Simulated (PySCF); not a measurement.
The multiplicity was assumed; other spin states weren't computed. The geometry has D3d symmetry (within 0.05 Å) and had no frequency check at the DFT level, so a distortion to lower symmetry isn't ruled out.

Excitations are Tamm–Dancoff values on a coarser integration grid. The basis has no diffuse functions, so Rydberg states are missing or too high.

Z-matrix (Å, degrees):
```
Mg
O 1 1.9131
O 1 1.9132 2 125.58
Mg 3 1.9132 1 114.11 2 -7.80
O 4 1.9131 3 125.58 1 7.80
Mg 5 1.9132 4 114.13 3 -7.80
O 6 2.0081 5 93.67 4 -89.36
Mg 7 1.9132 6 86.06 5 5.74
O 8 1.9131 7 125.58 6 91.70
Mg 7 1.9132 8 114.11 9 7.80
O 10 1.9131 7 125.58 8 -7.80
Mg 11 1.9132 10 114.13 7 7.80
```
Charge 0, spin multiplicity 1.

What is the computed HOMO, HOMO–LUMO gap, dipole moment, LUMO and brightest of the four lowest singlets (TDA) (PBE-D3(BJ)/def2-SVP // B3LYP-D3(BJ)/def2-SVP (PySCF))?


```
Quantity                                         Value
-------------------------------------------  ---------
HOMO                                          -5.01 eV
HOMO–LUMO gap                                  2.72 eV
dipole moment                                0.000 e·Å
LUMO                                          -2.29 eV
brightest of the four lowest singlets (TDA)    2.80 eV
```
